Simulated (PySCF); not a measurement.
Isomers of C7H10SSi, one GFN2-xTB conformer each. Single-point energies are computed at PBE0/pcSseg-1 (PySCF, gas phase, no added dispersion term), electronic only.

| SMILES | GFN2-xTB relative energy (kcal/mol) |
| --- | --- |
| C=CCC#C/C=C/S[SiH3] | 18.9 |
| C=CC[SiH2]c1cccs1 | 0.0 |
| CC(=S)C1=C[SiH2]C=CC1 | 5.6 |
| C#C[C@H]1CCC=CS[SiH2]1 | 4.4 |
| C=CCC#C/C=C\S[SiH3] | 20.1 |
| C#C[SiH2]/C(C=C)=C/SC | 50.0 |
| C=C1[SiH2]CC=C1C(C)=S | 6.2 |

Conformers: `[CH2:1]=[CH:2][CH2:3][C:4]#[C:5]/[CH:6]=[CH:7]/[S:8][SiH3:9]` with C1–C2–C3–C4 -120°, C6–C7–S8–Si9 180°; `[CH2:1]=[CH:2][CH2:3][SiH2:4][c:5]1[cH:6][cH:7][cH:8][s:9]1` with C1–C2–C3–Si4 108°, C2–C3–Si4–C5 -175°, C3–Si4–C5–C6 -7°; `[CH3:1][C:2](=[S:3])[C:4]1=[CH:5][SiH2:6][CH:7]=[CH:8][CH2:9]1` with C1–C2–C4–C5 -17°, C4–C5–Si6–C7 -15°, C5–Si6–C7–C8 15°, C7–C8–C9–C4 -21°, C2–C4–C9–C8 -162°; `[CH:1]#[C:2][C@H:3]1[CH2:4][CH2:5][CH:6]=[CH:7][S:8][SiH2:9]1` with C2–C3–C4–C5 169°, C3–C4–C5–C6 52°, C4–C5–C6–C7 -90°, C6–C7–S8–Si9 42°; `[CH2:1]=[CH:2][CH2:3][C:4]#[C:5]/[CH:6]=[CH:7]\[S:8][SiH3:9]` with C1–C2–C3–C4 -121°, C6–C7–S8–Si9 180°; `[CH:1]#[C:2][SiH2:3]/[C:4]([CH:5]=[CH2:6])=[CH:7]/[S:8][CH3:9]` with C2–Si3–C4–C5 -62°, Si3–C4–C5–C6 3°, C4–C7–S8–C9 180°; `[CH2:1]=[C:2]1[SiH2:3][CH2:4][CH:5]=[C:6]1[C:7]([CH3:8])=[S:9]` with C5–C6–C7–C8 145°, C1–C2–Si3–C4 -156°, C2–Si3–C4–C5 -15°, Si3–C4–C5–C6 11°, C1–C2–C6–C5 159°.

Task: What does PBE0/pcSseg-1 give for the same structures?

Result: 
```csv
SMILES,PBE0/pcSseg-1 E (Eh),PBE0/pcSseg-1 (kcal/mol),GFN2-xTB (kcal/mol),point group
C=CC[SiH2]c1cccs1,-959.76396,0.0,0.0,C1
CC(=S)C1=C[SiH2]C=CC1,-959.74624,11.1,5.6,C1
C=C1[SiH2]CC=C1C(C)=S,-959.73969,15.2,6.2,C1
C#C[C@H]1CCC=CS[SiH2]1,-959.72647,23.5,4.4,C1
C=CCC#C/C=C\S[SiH3],-959.69101,45.8,20.1,C1
C=CCC#C/C=C/S[SiH3],-959.69024,46.3,18.9,C1
C#C[SiH2]/C(C=C)=C/SC,-959.68310,50.7,50.0,C1
```

Both levels put the same isomer lowest; measured from each level's own lowest isomer, the values differ by up to 27.4 kcal/mol (C=CCC#C/C=C/S[SiH3]: 18.9 against 46.3). As drawn, the lowest has an aromatic ring, which the highest lacks; the highest has a C≡C bond, which the lowest lacks. Neighbours under 2.5 kcal/mol apart (C=CCC#C/C=C\S[SiH3] and C=CCC#C/C=C/S[SiH3]) can change places with a better method, another conformer or zero-point energy. C=CCC#C/C=C\S[SiH3] and C=CCC#C/C=C/S[SiH3] are stereoisomers, 0.5 kcal/mol apart in the conformers taken.

Task: Which frontier levels, dipoles and rotational constants go with these structures?

Result: 
| SMILES | HOMO (eV, PBE0/pcSseg-1) | LUMO (eV) | dipole (D) | A, B, C (MHz) |
| --- | --- | --- | --- | --- |
| C=CC[SiH2]c1cccs1 | -6.97 | -0.74 | 1.06 | 3485, 521.7, 471.8 |
| CC(=S)C1=C[SiH2]C=CC1 | -6.36 | -2.68 | 2.03 | 2346, 727.9, 574.9 |
| C=C1[SiH2]CC=C1C(C)=S | -6.10 | -2.33 | 3.01 | 2120, 809.1, 627.1 |
| C#C[C@H]1CCC=CS[SiH2]1 | -6.58 | -0.27 | 1.85 | 1921, 924.0, 705.7 |
| C=CCC#C/C=C\S[SiH3] | -6.17 | -0.81 | 1.09 | 4723, 336.1, 319.0 |
| C=CCC#C/C=C/S[SiH3] | -6.12 | -0.84 | 1.65 | 2611, 330.9, 297.8 |
| C#C[SiH2]/C(C=C)=C/SC | -6.08 | -1.01 | 1.75 | 2072, 562.8, 495.7 |

Run times: 7 timed runs behind this (PBE0/pcSseg-1 NMR shielding; inputs of 19 atoms) took 45 to 93 s of wall time each (median 80 s), on one thread of Arm Neoverse N1 or Arm Neoverse V2. The hosts were shared with other jobs, which can slow a run.
